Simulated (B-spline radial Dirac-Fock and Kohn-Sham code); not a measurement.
# Form factor and incoherent scattering function of At²⁺

System: At²⁺ in the configuration 1s2 2s2 2p6 3s2 3p6 3d10 4s2 4p6 4d10 4f14 5s2 5p6 5d10 6s2 6p3.

These are calculated numbers from an atomic code on a B-spline grid; the model is Dirac-Fock densities. f₀ is the Fourier transform of the spherical electron density, S the Waller-Hartree incoherent function, and s = sin θ/λ. The electron scattering factor follows from the Mott-Bethe formula f_e = 0.023934 Å⁻¹·(Z − f₀)/s².

```tsv
s (Å⁻¹)	f₀	S	f_e (Å)
0	83.000	0.000	–
0.05	82.016	1.051	28.563
0.1	79.354	3.597	13.513
0.15	75.676	6.594	9.918
0.2	71.633	9.481	7.998
0.25	67.632	12.121	6.651
0.3	63.840	14.528	5.627
0.35	60.294	16.772	4.827
0.4	56.987	18.922	4.190
0.45	53.908	21.011	3.675
0.5	51.051	23.042	3.250
0.6	45.974	26.915	2.595
0.7	41.667	30.499	2.117
0.8	37.979	33.732	1.758
0.9	34.755	36.570	1.485
1	31.877	39.044	1.271
1.1	29.275	41.232	1.102
1.2	26.916	43.221	0.965
1.4	22.907	46.809	0.758
1.6	19.824	50.039	0.609
1.8	17.560	52.991	0.498
2	15.920	55.694	0.413
2.5	13.226	61.312	0.275
3	11.090	65.339	0.197
3.5	9.119	68.226	0.148
4	7.499	70.424	0.116
5	5.544	73.636	0.076
6	4.635	75.864	0.053
```

f₀ starts at the number of electrons, 83, and has fallen to half at s ≈ 0.70 Å⁻¹. The sum of ⟨r²⟩ over the electrons is 54.84 bohr². For an ion f_e diverges as s goes to zero, because of the net charge.
